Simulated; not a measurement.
The gradient vanishes at this geometry of SnBr4 (point group Td).

```xyz
5

Br    -0.8962     2.1585    -0.7279
Sn     0.0000     0.0000     0.0000
Br    -1.6771    -1.7450    -0.3661
Br     0.5577     0.1091     2.3810
Br     2.0156    -0.5225    -1.2869
```
Charge 0, spin multiplicity 1.

Task: Is this stationary point a minimum or a saddle point for PBE0/def2-TZVP with def2 ECPs, unrestricted as run? Give the evidence from the Hessian.

Result: Minimum. Vibrational wavenumbers (cm⁻¹): 58, 58, 85, 85, 85, 219 (the lowest ones). No other multiplicity that converged ends lower. At this point <S²> = 0.00. Spin–orbit coupling is left out, which matters for heavy atoms.
